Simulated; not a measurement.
Results of a calculation; reference values are marked as such.
Question: Ra III, configuration [Rn] (the NIST ground configuration). Code: a radial shooting solver on a logarithmic mesh with Libxc functionals. Model: scalar-relativistic Kohn-Sham, LDA (Slater exchange, Perdew-Wang correlation), spin-polarised, spherical densities, finite nucleus; Fermi nuclear charge, rms radius 5.7211 fm; hard spherical wall at 1.5 bohr. Some entries of the table are withheld. Estimate them.

| orbital | occ. | eigenvalue (eV) | <1/r> (bohr^-1) |
|---|---|---|---|
| 1s | 2 | -103857.1 | 113.4 |
| 2s | 2 | -18951.75 | (1) |
| 2p | 6 | -15956.55 | 22.82 |
| 3s | 2 | -4584.542 | 9.863 |
| 3p | 6 | -3743.144 | (2) |
| 3d | 10 | -2957.755 | 8.168 |
| 4s | 2 | -1017.025 | 4.269 |
| 4p | 6 | -743.2560 | 3.785 |
| 4d | 10 | -449.5210 | 3.402 |
| 4f | 14 | -131.5804 | 3.016 |
| 5s | 2 | -129.9021 | 1.836 |
| 5p | 6 | -49.6653 | 1.639 |
| 5d | 10 | 47.1364 | 1.491 |
| 5f | 0 | 156.6174 | 1.412 |
| 6s | 2 | 182.3430 | 1.595 |
| 6p | 6 | 255.5007 | 1.635 |
| 6d | 0 | 349.3645 | 1.684 |
| 7s | 0 | 639.8018 | (3) |

Answer: 
(1) 2s <1/r> (bohr^-1): 26.69
(2) 3p <1/r> (bohr^-1): 8.759
(3) 7s <1/r> (bohr^-1): 1.854

The calculation behind this took 0.36 s (wall time) on one thread of Arm Neoverse N1. The host was shared, so the time is rough.
